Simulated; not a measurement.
Born–Oppenheimer molecular dynamics of C2H2ClIOSi (8 atoms, charge 0, multiplicity 1). It starts at the highest image of a converged band, a first-order saddle point between two minima.

Level of theory: RKS revPBE-D4/def2-SVP.

```
ensemble                      : NVE (velocity Verlet)
time step                     : 0.5 fs
steps asked                   : 200
starting velocities drawn for : 300 K
seed                          : 5772
```

Frames 1 fs apart, positions in Å.

Velocities at 5.0 fs (Å/ps):

```
Cl 1.39 3.34 -1.65
C 5.48 2.30 -4.68
C -0.43 5.55 -4.98
I -0.43 -1.20 0.90
O -2.82 -1.96 -1.80
Si 0.01 -0.44 2.58
H -9.99 -16.50 8.56
H 0.30 -0.33 8.39
```

```xyz
8
Properties=species:S:1:pos:R:3 time_fs=5.0 energy_less_start_eV=0.068 T=212
Cl -2.162 -1.360 -0.490
C -0.629 -0.619 -0.142
C -0.076 0.447 -0.811
I -0.817 1.581 -2.368
O 1.069 0.798 -0.159
Si 0.462 -0.456 1.401
H 1.360 -1.645 1.460
H 0.821 1.206 1.077
8
Properties=species:S:1:pos:R:3 time_fs=6.0 energy_less_start_eV=0.084 T=192
Cl -2.160 -1.357 -0.492
C -0.624 -0.617 -0.146
C -0.076 0.452 -0.816
I -0.818 1.580 -2.367
O 1.066 0.797 -0.161
Si 0.462 -0.456 1.403
H 1.352 -1.663 1.469
H 0.821 1.205 1.086
8
Properties=species:S:1:pos:R:3 time_fs=7.0 energy_less_start_eV=0.099 T=173
Cl -2.159 -1.353 -0.493
C -0.620 -0.615 -0.151
C -0.076 0.456 -0.820
I -0.818 1.579 -2.366
O 1.064 0.795 -0.163
Si 0.462 -0.456 1.406
H 1.346 -1.682 1.479
H 0.820 1.202 1.095
8
Properties=species:S:1:pos:R:3 time_fs=8.0 energy_less_start_eV=0.113 T=154
Cl -2.157 -1.350 -0.495
C -0.616 -0.614 -0.155
C -0.076 0.460 -0.823
I -0.819 1.578 -2.365
O 1.063 0.794 -0.165
Si 0.462 -0.456 1.408
H 1.342 -1.702 1.489
H 0.818 1.198 1.106
8
Properties=species:S:1:pos:R:3 time_fs=9.0 energy_less_start_eV=0.125 T=139
Cl -2.156 -1.346 -0.497
C -0.614 -0.613 -0.159
C -0.076 0.463 -0.825
I -0.819 1.577 -2.365
O 1.062 0.794 -0.167
Si 0.461 -0.457 1.410
H 1.339 -1.719 1.499
H 0.815 1.192 1.119
8
Properties=species:S:1:pos:R:3 time_fs=10.0 energy_less_start_eV=0.132 T=131
Cl -2.154 -1.343 -0.498
C -0.612 -0.612 -0.163
C -0.075 0.466 -0.826
I -0.820 1.576 -2.364
O 1.062 0.794 -0.169
Si 0.461 -0.457 1.411
H 1.335 -1.734 1.510
H 0.810 1.184 1.134
8
Properties=species:S:1:pos:R:3 time_fs=11.0 energy_less_start_eV=0.129 T=134
Cl -2.152 -1.339 -0.500
C -0.611 -0.612 -0.167
C -0.074 0.467 -0.826
I -0.820 1.575 -2.363
O 1.062 0.795 -0.172
Si 0.460 -0.457 1.413
H 1.330 -1.744 1.522
H 0.805 1.174 1.153
8
Properties=species:S:1:pos:R:3 time_fs=12.0 energy_less_start_eV=0.114 T=153
Cl -2.151 -1.336 -0.501
C -0.610 -0.612 -0.170
C -0.073 0.468 -0.825
I -0.821 1.574 -2.363
O 1.063 0.796 -0.175
Si 0.460 -0.457 1.414
H 1.324 -1.749 1.534
H 0.799 1.163 1.176
8
Properties=species:S:1:pos:R:3 time_fs=13.0 energy_less_start_eV=0.083 T=194
Cl -2.149 -1.333 -0.503
C -0.611 -0.613 -0.173
C -0.070 0.468 -0.823
I -0.821 1.573 -2.362
O 1.065 0.797 -0.178
Si 0.459 -0.458 1.414
H 1.316 -1.748 1.546
H 0.791 1.150 1.205
8
Properties=species:S:1:pos:R:3 time_fs=14.0 energy_less_start_eV=0.032 T=259
Cl -2.147 -1.329 -0.505
C -0.612 -0.614 -0.175
C -0.068 0.468 -0.820
I -0.822 1.572 -2.362
O 1.068 0.799 -0.182
Si 0.458 -0.458 1.414
H 1.307 -1.742 1.560
H 0.783 1.135 1.240
8
Properties=species:S:1:pos:R:3 time_fs=15.0 energy_less_start_eV=-0.040 T=353
Cl -2.145 -1.326 -0.506
C -0.614 -0.616 -0.176
C -0.065 0.467 -0.816
I -0.823 1.571 -2.361
O 1.071 0.801 -0.186
Si 0.458 -0.459 1.414
H 1.297 -1.731 1.575
H 0.773 1.117 1.285
8
Properties=species:S:1:pos:R:3 time_fs=16.0 energy_less_start_eV=-0.137 T=477
Cl -2.144 -1.323 -0.508
C -0.616 -0.619 -0.177
C -0.060 0.465 -0.811
I -0.823 1.571 -2.361
O 1.074 0.803 -0.191
Si 0.457 -0.459 1.413
H 1.287 -1.716 1.591
H 0.763 1.097 1.339
```

Of the whole run (100 fs, mean temperature of the second half 1509 K): The conserved energy stayed within 0.22 meV per atom of its start (net change -0.17 meV per atom), so the integration is sound. The system heated up, since it started high on the potential surface and ran downhill. A run of 0.1 ps of so small a system gives no equilibrium averages. The orbitals stay closed-shell, which can raise the energy where a bond breaks towards radicals; this wasn't checked here.

Run time: 15 min on 2 threads of Arm Neoverse N1, with other jobs on the host, peak memory 0.17 GiB.
